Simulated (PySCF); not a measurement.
# Finite-field polarisability of Xe²⁺ (xenon, charge +2)

[Kr] 4d10 5s2 5p4, high-spin 3P determinant. Calculation: PySCF 2.14, in x2c-TZVPPall with one added diffuse shell each of s, p, d, f type (9s7p5d3f, 76 functions); scalar relativity by spin-free X2C-1e. Frozen: [Kr] 4d10. Energy changes in a uniform field (μhartree):

```tsv
axis	F (au)	HF	MP2	CCSD	CCSD(T)
x	0.0039	-97.681	-97.672	-97.548	-97.588
x	0.0078	-390.757	-390.725	-390.229	-390.388
y	0.004	-102.500	-103.268	-103.147	-103.289
y	0.008	-410.074	-413.149	-412.663	-413.232
```

By symmetry the remaining axis equals x.

Q: Derive α along x at CCSD(T) from the two fields.

A: With ΔE = −αF²/2 − γF⁴/24, α = −(16 ΔE(F) − ΔE(2F))/(6F²) = 12.83 bohr³.

Q: And the mean polarisability at each level?

A: The components xx, yy, zz at CCSD(T) are 12.83, 12.91, 12.83, the third axis being equal by symmetry to one of the two computed. Means: HF 12.83, MP2 12.86, CCSD 12.85, CCSD(T) 12.86 bohr³.
